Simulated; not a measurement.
The numbers below are computed, except where a source is named.
Charge is removed step by step from the 6p down level of Hs, starting from [Hg] 5f14 6p(up 3, down 3) 6d6 7s2. Code: a radial shooting solver on a logarithmic mesh with Libxc functionals. Model: scalar-relativistic Kohn-Sham, r2SCAN, spin-polarised, spherical densities, finite nucleus; open shells are filled with parallel spins first (spin-orbit coupling, left out, can overturn this in heavy ions); meta-GGA in the generalised Kohn-Sham scheme; Fermi nuclear charge, rms radius 5.97 fm (estimated from 0.836 A^(1/3) + 0.57 fm).

[
 {"removed (e)": "0", "E - E(0) (eV)": "0.000", "eigenvalue (eV)": "-46.938", "E minus straight line (eV)": "0.000"},
 {"removed (e)": "0.25", "E - E(0) (eV)": "12.022", "eigenvalue (eV)": "-49.429", "E minus straight line (eV)": "-0.981"},
 {"removed (e)": "0.5", "E - E(0) (eV)": "24.680", "eigenvalue (eV)": "-52.033", "E minus straight line (eV)": "-1.325"},
 {"removed (e)": "0.75", "E - E(0) (eV)": "38.002", "eigenvalue (eV)": "-54.736", "E minus straight line (eV)": "-1.006"},
 {"removed (e)": "1", "E - E(0) (eV)": "52.010", "eigenvalue (eV)": "-57.529", "E minus straight line (eV)": "0.000"}
]

Removing the whole electron costs 52.010 eV by Delta-SCF, against 46.938 eV from minus the eigenvalue at the starting occupation. Slater's transition state (half an electron removed) gives 52.033 eV. Integrating minus the eigenvalue over the occupation (Janak's theorem) gives 52.099 eV. In this scalar-relativistic scheme the density is built from large components alone, so the theorem holds only approximately. The mean slope of the eigenvalue, de/dn, is 10.6 eV per electron.

Timing: 5 timed runs behind this needed 0.3 to 0.34 s of wall time each (median 0.32 s), on one thread (processor not recorded).
